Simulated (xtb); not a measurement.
xtb input:

```bash
xtb mol.xyz --gfn 2 --ohess tight --chrg 1 --uhf 0
```
mol.xyz:
```
4

P     -0.20251698    -0.16222234    -0.82601816
O     -0.21394817    -0.18614448     0.64515036
H      1.19330508     0.23591458    -1.15759843
H     -0.86835080     0.21250275     1.29020126
```

Predict the final energy.

-7.13134 Eh (GFN2-xTB).
